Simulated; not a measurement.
CH6FNSi can be A, `FCN[SiH3]`, or B, `CN[SiH2]F`.

Gas-phase electronic energies from the program, PBE0-D4/def2-TZVP geometries. CBS: MP2 limit from def2 TZ/QZ plus the TZ coupled-cluster correction, frozen cores. Functionals use def2-TZVPP. B3LYP here is the variant with VWN-RPA as its local correlation; programs differ in this. Each species was taken in one conformer, which may not be the lowest.

A:

Z-matrix (Å, degrees):
```
C
N 1 1.404
F 1 1.402 2 112.9
H 1 1.093 2 110.2 3 118.4
H 1 1.093 2 111.3 3 -118.9
Si 2 1.733 1 123.3 3 -76.7
H 2 1.009 1 113.7 3 77.8
H 6 1.488 2 115.0 1 78.5
H 6 1.485 2 107.5 1 -161.0
H 6 1.485 2 106.5 1 -41.8
```

B:

```xyz
10

C    -0.8678    0.9037   -0.6431
N    -0.4506    0.0273    0.4322
Si    1.0200   -0.8083    0.5050
F     1.1055   -2.1037   -0.4407
H    -1.5333    0.4115   -1.3610
H    -1.3767    1.7904   -0.2546
H     0.0110    1.2486   -1.1928
H    -1.2018   -0.2621    1.0381
H     1.1985   -1.2978    1.8903
H     2.0953    0.0905    0.0266
```

Q: Which is lower in electronic energy at CCSD(T)/CBS, and by how much? (Best estimate.)

A: the program gave: B, by 207.3 kJ/mol.

Q: Give E(B) − E(A) in kJ/mol with B2PLYP, B3LYP, CCSD(T)/def2-SVP, BLYP-D4, PBE-D4, ωB97M-V, r2SCAN-D4. (Estimate.)

A: The calculation gave: B2PLYP -202.6, B3LYP -197.2, CCSD(T)/def2-SVP -179.3, BLYP-D4 -192.0, PBE-D4 -187.4, ωB97M-V -199.4, r2SCAN-D4 -198.1. None reverses the order clearly.

Q: Does the order hold for the free energy at 298.15 K (harmonic terms from PBE0-D4)? (An estimate is asked.)

A: the program gave: Yes: G(B) − G(A) = -201.3 kJ/mol, for one conformer each.

Largest T1 diagnostic: 0.011.

From r2SCAN to r2SCAN0 (25 % exact exchange), in def2-TZVPP and without D4, E(B) − E(A) moves by −3.5 kJ/mol. At CCSD(T), def2-SVP lies +28.1 kJ/mol from the extrapolated value and def2-TZVPP +5.7 kJ/mol.

Wall-clock times of runs on species here (10 atoms): BLYP-D4/def2-TZVPP single point (2 runs), 2.3 to 2.5 s each; PBE0-D4/def2-TZVPP single point (2 runs), 3.2 to 3.3 s each; r2SCAN-D4/def2-TZVPP single point (2 runs), 5.5 to 6 s each; B97M-V/def2-TZVPP single point (2 runs), 9 to 12 s each; PBE0-D4/def2-TZVP relaxation (2 runs), 35 to 42 s each; PBE0-D4/def2-TZVP vibrational analysis (2 runs), 2.4 to 3.2 min each. They ran on 2 threads of AMD EPYC 7R13 or Arm Neoverse V1. The hosts were shared, so the times are rough. The program was a development build.
